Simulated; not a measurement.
Input (wB97M-V/def2-TZVPD):

Input:
```yaml
crystal:
  periodic: [false, false, false]
  atoms:
    - {symbol: C, position_ang: [-3.16485566, 1.30615058, -0.65355544]}
    - {symbol: C, position_ang: [-2.11864650, 0.69678409, 0.27383588]}
    - {symbol: C, position_ang: [-1.39167295, -0.49952257, -0.35442526]}
    - {symbol: C, position_ang: [-0.37361252, -1.12308925, 0.53332645]}
    - {symbol: C, position_ang: [0.97159900, -1.50305428, 0.08346783]}
    - {symbol: S, position_ang: [2.28048049, -0.24038992, 0.50118707]}
    - {symbol: C, position_ang: [1.75888351, 1.13459490, -0.55668411]}
    - {symbol: H, position_ang: [-3.67153235, 2.15015890, -0.18247731]}
    - {symbol: H, position_ang: [-2.70816256, 1.66631049, -1.57867446]}
    - {symbol: H, position_ang: [-3.92517583, 0.57026510, -0.92612712]}
    - {symbol: H, position_ang: [-1.38412962, 1.45626447, 0.55621825]}
    - {symbol: H, position_ang: [-2.59198025, 0.37297203, 1.20549920]}
    - {symbol: H, position_ang: [-0.92713331, -0.19492001, -1.29805287]}
    - {symbol: H, position_ang: [-2.15434015, -1.24451067, -0.63374006]}
    - {symbol: H, position_ang: [-0.59882461, -1.21320010, 1.59002606]}
    - {symbol: H, position_ang: [1.01890376, -1.66949193, -0.99421769]}
    - {symbol: H, position_ang: [1.34190229, -2.39800937, 0.58654907]}
    - {symbol: H, position_ang: [2.50465716, 1.91959724, -0.43865160]}
    - {symbol: H, position_ang: [0.78860182, 1.52651674, -0.25691097]}
    - {symbol: H, position_ang: [1.72935662, 0.83310514, -1.60422567]}
basis:
  gaussian:
    orbitals: def2-TZVPD
hamiltonian:
  xc: {name: wB97M-V}
magnetization: {spin_polarized: true, initial_magnetization: 1}
output: {forces: true}
```

Output:

```
Functional definition: wB97M-V
integrals: 0.73 GiB planned
2003 factors; their error is unknown
integrals: 0.77 GiB planned
786 factors; integrals over basis functions are off by at most 2.3e-5 eV
0.65 GiB of the device are held for the grids
3.88 GiB of device memory are held for the factors and their scratch space
mean field: 5.48 GiB planned
mean field evaluation 1: about -17258.6288 eV, gradient 4.1e1 eV
mean field evaluation 2: about -17261.8058 eV, gradient 3.2e1 eV
mean field evaluation 4: about -17266.5366 eV, gradient 1.4e0 eV
mean field evaluation 8: about -17266.5735 eV, gradient 9.1e-2 eV
mean field evaluation 16: about -17266.5256 eV, gradient 7.7e-3 eV
mean field -17266.52563048 eV, -634.5331132487 hartree, gradient 4.3e-5 eV, S^2 0.755045; 0 other end points of the search recorded, 0 dependent functions left out
the calculation of the forces begins
reference -17266.52571920 eV, -634.5331165091 hartree; 33, 32 occupied and 352, 353 virtual orbitals, 2003 factors
Total energy: -17266.52571920 eV, -634.5331165091 hartree
Atom 0 at    -3.164856     1.306151    -0.653555 Å, force     0.028807    -0.029641     0.009403 eV/Å
Atom 1 at    -2.118647     0.696784     0.273836 Å, force     0.015005    -0.036062    -0.010946 eV/Å
Atom 2 at    -1.391673    -0.499523    -0.354425 Å, force    -0.069009     0.034267    -0.023719 eV/Å
Atom 3 at    -0.373613    -1.123089     0.533326 Å, force    -0.042108     0.075449     0.063670 eV/Å
Atom 4 at     0.971599    -1.503054     0.083468 Å, force     0.244532     0.208396     0.017603 eV/Å
Atom 5 at     2.280480    -0.240390     0.501187 Å, force    -0.248226    -0.066135    -0.153823 eV/Å
Atom 6 at     1.758884     1.134595    -0.556684 Å, force     0.023840    -0.161651     0.076547 eV/Å
Atom 7 at    -3.671532     2.150159    -0.182477 Å, force     0.017718    -0.026667    -0.010163 eV/Å
Atom 8 at    -2.708163     1.666310    -1.578674 Å, force    -0.000351    -0.011740     0.020208 eV/Å
Atom 9 at    -3.925176     0.570265    -0.926127 Å, force     0.021024     0.008297     0.010173 eV/Å
Atom 10 at    -1.384130     1.456264     0.556218 Å, force    -0.005370    -0.002320     0.000954 eV/Å
Atom 11 at    -2.591980     0.372972     1.205499 Å, force     0.008553    -0.002972    -0.012724 eV/Å
Atom 12 at    -0.927133    -0.194920    -1.298053 Å, force     0.017642     0.013717    -0.010700 eV/Å
Atom 13 at    -2.154340    -1.244511    -0.633740 Å, force     0.012486     0.016526     0.007136 eV/Å
Atom 14 at    -0.598825    -1.213200     1.590026 Å, force    -0.002604    -0.000861    -0.006764 eV/Å
Atom 15 at     1.018904    -1.669492    -0.994218 Å, force    -0.004008     0.006926     0.000194 eV/Å
Atom 16 at     1.341902    -2.398009     0.586549 Å, force    -0.009802     0.004868    -0.006850 eV/Å
Atom 17 at     2.504657     1.919597    -0.438652 Å, force    -0.016843    -0.016332    -0.002450 eV/Å
Atom 18 at     0.788602     1.526517    -0.256911 Å, force    -0.003387    -0.011249     0.010466 eV/Å
Atom 19 at     1.729357     0.833105    -1.604226 Å, force     0.012101    -0.002816     0.021785 eV/Å
Dipole moment:    -0.313406     0.053504    -0.210125 e Å
```

It need not be the lowest isomer of its formula.
